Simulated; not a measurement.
All-electron atom: Re69+ in [He] 2p2 3d2 (not the ground configuration).

Method: scalar-relativistic Kohn-Sham, AM05, spin-polarised, spherical densities, finite nucleus; open shells are filled with parallel spins first (spin-orbit coupling, left out, can overturn this in heavy ions); Fermi nuclear charge, rms radius 5.3698 fm; computed with a radial shooting solver on a logarithmic mesh with Libxc functionals.

Energy parts (hartree):
total: -8010.8131
kinetic: 9269.1833
electron-nucleus: -17490.7476
Hartree: 285.9829
exchange-correlation: -75.2317

Orbitals (lengths in bohr, moments of r in powers of bohr; <r^-3> diverges for s and p1/2):
orbital,occ.,eigenvalue (hartree),<r^4>,<r>,<r^2>,<r^-3>
1s up,1,-2933.633,5.364e-07,0.01799,0.0004450,-
1s down,1,-2931.924,5.342e-07,0.01797,0.0004441,-
2p up,2,-663.8661,0.00005051,0.06497,0.005120,23080
3d up,2,-277.5658,0.0009312,0.1444,0.02392,990.9

The highest occupied level is 3d up at -7553.0 eV. The electron density at the nucleus is 1.408e+06 e/bohr^3 (large components only).

Run time: the calculation behind this took 0.09 s on one thread (processor not recorded).
